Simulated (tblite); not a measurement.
C6H7P.
Geometry (GFN2-xTB, Å), atoms numbered from 1 in this order:
```xyz
14
C6H7P angstrom
P      3.8035    1.1364   -0.1245
C      2.2846    0.7834   -0.0667
C      0.9433    0.4285   -0.0220
C     -0.0876    1.1947    0.3629
C     -1.3923    0.4743    0.2571
C     -0.9803   -0.9927    0.0476
C      0.4677   -0.9396   -0.4608
H     -0.0186    2.2182    0.6886
H     -2.0116    0.6114    1.1455
H     -1.9601    0.8569   -0.5978
H     -1.6379   -1.5104   -0.6490
H     -1.0148   -1.5212    1.0014
H      1.0880   -1.7384   -0.0529
H      0.5152   -1.0022   -1.5515
```

Computed with GFN2-xTB (tblite): harmonic, unscaled wavenumbers at the GFN2-xTB geometry, gas phase. Against measured fundamentals such values can be off by several per cent, at times by over 20. One conformer, not necessarily the lowest.

Harmonic wavenumbers (cm⁻¹): 92.1, 103.5, 141.0, 302.7, 434.2, 448.4, 487.2, 636.3, 769.5, 816.1, 856.0, 904.7, 972.7, 1008.7, 1037.3, 1092.1, 1109.3, 1121.9, 1189.0, 1194.7, 1220.6, 1284.3, 1291.6, 1318.7, 1467.2, 1473.5, 1496.1, 1608.4, 1726.8, 2924.1, 2949.8, 2975.7, 2987.7, 2995.6, 3012.4, 3121.2.

A = 7296, B = 1097, C = 974.5 MHz; mass 110.029 u (most abundant isotopes); point group C1, symmetry number 1.

Question: What is the zero-point energy?

Answer: Half the sum of the wavenumbers: 24286 cm⁻¹ = 290.52 kJ/mol.

Question: Give the ideal-gas entropy at 500 K and 1 bar in the rigid-rotor, harmonic-oscillator model (classical rotation).

Answer: Translation 178.23, rotation 124.07, vibration 118.18: S = 420.5 J/(mol K).

Question: And Cp and H(500 K) − H(0)?

Answer: Cp = 168.40 J/(mol K), of which vibrations give 135.14 (their classical limit is 36 R = 299.3); H(500 K) − H(0) = 48.78 kJ/mol without the zero-point energy, 32.15 from vibrations.

Question: What must be added to the electronic energy to get the Gibbs energy at 500 K and 1 bar?

Answer: ZPE + [H(500 K) − H(0)] − T·S = 290.52 + 48.78 − 210.24 = 129.06 kJ/mol.

Question: Blend soft modes into free rotors: weight 1/[1 + (100 cm⁻¹/ν̃)⁴] for the oscillator and the rest for a rotor with moment μB/(μ + B), μ = h/(8π²ν), B = 10⁻⁴⁴ kg m². What vibrational entropy results?

Answer: 112.59 J/(mol K) in place of 118.18, which changes −T·S at 500 K by +2.80 kJ/mol.

Question: How do the functions run with temperature in this model?

Answer: 
```json
{"T (K)": "100", "S (J/(mol K))": "265.7", "Cp (J/(mol K))": "57.1", "H − H(0) (kJ/mol)": "4.41", "G − H(0) (kJ/mol)": "-22.15", "ln q(vib)": "0.72"}
{"T (K)": "200", "S (J/(mol K))": "312.1", "Cp (J/(mol K))": "80.4", "H − H(0) (kJ/mol)": "11.24", "G − H(0) (kJ/mol)": "-51.17", "ln q(vib)": "2.08"}
{"T (K)": "300", "S (J/(mol K))": "350.1", "Cp (J/(mol K))": "109.9", "H − H(0) (kJ/mol)": "20.71", "G − H(0) (kJ/mol)": "-84.31", "ln q(vib)": "3.49"}
{"T (K)": "800", "S (J/(mol K))": "513.3", "Cp (J/(mol K))": "225.8", "H − H(0) (kJ/mol)": "108.71", "G − H(0) (kJ/mol)": "-301.94", "ln q(vib)": "11.16"}
{"T (K)": "1000", "S (J/(mol K))": "566.5", "Cp (J/(mol K))": "250.1", "H − H(0) (kJ/mol)": "156.43", "G − H(0) (kJ/mol)": "-410.03", "ln q(vib)": "14.18"}
```

q(vib) and H(0) count from the zero-point level.

Hindered rotation and anharmonicity are outside this model. Other conformers, if any are populated, would add a mixing term that is left out. The structure is chiral; the term R ln 2 for an equal mix with its mirror image is left out.
